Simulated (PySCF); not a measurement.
Choosing a molecule for a target property.

Species are written as SMILES; each is one conformer at its optimised geometry, gas phase, non-relativistic unless stated. Electronic properties by PySCF.

The conformers computed, where there is a choice (atom-mapped SMILES and torsion angles):
- `[CH2:1]=[CH:2]/[CH:3]=[CH:4]/[C:5](=[O:6])[Cl:7]`: C1–C2–C3–C4 180°, C3–C4–C5–O6 0°
- `[NH2:1][SiH2:2][NH:3][SiH3:4]`: N1–Si2–N3–Si4 174°, H–N1–Si2–N3 175°, H–N1–Si2–N3 -51°
- `[CH3:1][NH:2][C:3](=[O:4])/[CH:5]=[CH:6]\[CH2:7][OH:8]`: C1–N2–C3–O4 0°, N2–C3–C5–C6 179°, C5–C6–C7–O8 48°, H–O8–C7–C6 -62°
- `[CH:1]#[C:2][SiH2:3][c:4]1[cH:5][cH:6][cH:7][cH:8][cH:9]1`: C2–Si3–C4–C5 27°
- `[CH2:1]=[CH:2][CH2:3][CH:4]=[CH2:5]`: C1–C2–C3–C4 117°, C2–C3–C4–C5 117°

The conformers of `FC1=C[C@@H]2C[C@H]1C=C2Cl` aren't listed.

Problem. Wanted: HOMO energy above -7 eV (PBE0/def2-SVPD) and dipole moment below 3 D (PBE0/def2-SVPD), at GFN2-xTB geometries. Which candidate meets both?
A. `N([SiH2]N)[SiH3]`
B. `C=C=C(C)C`
C. `O=C(Cl)/C=C/C=C`
D. `CC1=C(Cl)C=C(F)C=C1`

Solution. B. Computed values:
```csv
species,HOMO energy,dipole moment
O=C(Cl)/C=C/C=C,-7.77 eV,4.45 D
N([SiH2]N)[SiH3],-7.35 eV,1.34 D
CC1=C(Cl)C=C(F)C=C1,-7.16 eV,1.90 D
C=C=C(C)C,-6.91 eV,0.60 D
```

Problem. Wanted: electronic spatial extent ⟨r²⟩ about the centre of nuclear charge below 550 bohr² (PBE0/def2-SVPD) and lowest singlet excitation above 5.3 eV (TDDFT PBE0/def2-SVPD), at GFN2-xTB geometries. Which candidate meets both?
A. `N[SiH2]N[SiH3]`
B. `C#C[SiH2]c1ccccc1`
C. `Cc1ccc(F)cc1Cl`
D. `C=C=C(C)C`
E. `CNC(=O)/C=C\CO`
F. `C=C/C=C/C(=O)Cl`
G. `CC=C=CC`

Solution. D. Computed values:
```
          species  electronic spatial extent ⟨r²⟩ about the centre of nuclear charge  lowest singlet excitation
        C=C=C(C)C                                                          505 bohr²                    5.65 eV
          CC=C=CC                                                          603 bohr²                    5.86 eV
   N[SiH2]N[SiH3]                                                          712 bohr²                    6.15 eV
   CNC(=O)/C=C\CO                                                         1184 bohr²                    4.59 eV
  C=C/C=C/C(=O)Cl                                                         1347 bohr²                    4.13 eV
   Cc1ccc(F)cc1Cl                                                         1442 bohr²                    5.21 eV
C#C[SiH2]c1ccccc1                                                         1620 bohr²                    5.41 eV
```

Problem. Wanted: lowest triplet excitation (Tamm–Dancoff) above 4.5 eV (TDA PBE0/def2-SVPD) and HOMO–LUMO gap above 7 eV (PBE0/def2-SVPD), at GFN2-xTB geometries. Which candidate meets both?
A. `CC=C=CC`
B. `CC1=C(Cl)C=C(F)C=C1`
C. `FC1=C[C@@H]2C[C@H]1C=C2Cl`
D. `C=CCC=C`
E. `C=C/C=C/C(=O)Cl`

Solution. A. Computed values:
```
                  species  lowest triplet excitation (Tamm–Dancoff)  HOMO–LUMO gap
          C=C/C=C/C(=O)Cl                                   2.64 eV        5.01 eV
FC1=C[C@@H]2C[C@H]1C=C2Cl                                   3.37 eV        5.93 eV
      CC1=C(Cl)C=C(F)C=C1                                   3.99 eV        6.33 eV
                  C=CCC=C                                   4.36 eV        7.27 eV
                  CC=C=CC                                   4.56 eV        7.61 eV
```

Problem. Wanted: smallest rotational constant below 0.75 GHz (GFN2-xTB) and static isotropic polarisability above 80 au (PBE0/def2-SVPD), at GFN2-xTB geometries. Which candidate meets both?
A. `C=C/C=C/C(=O)Cl`
B. `N[SiH2]N[SiH3]`
C. `C=CCC=C`
D. `Cc1ccc(cc1Cl)F`

Solution. D. Computed values:
```
        species  smallest rotational constant  static isotropic polarisability
 Cc1ccc(cc1Cl)F                     0.727 GHz                          93.7 au
C=C/C=C/C(=O)Cl                     0.781 GHz                          91.0 au
 N[SiH2]N[SiH3]                     1.757 GHz                          69.1 au
        C=CCC=C                     2.392 GHz                          63.0 au
```

Timing: 9 timed runs behind this (TDDFT PBE0/def2-SVPD; inputs of 12 to 17 atoms) needed 12 s to 2.6 min of wall time each (median 24 s), on one thread of various Arm Neoverse and Intel Xeon processors (where recorded). Some hosts were shared, so the times are rough.
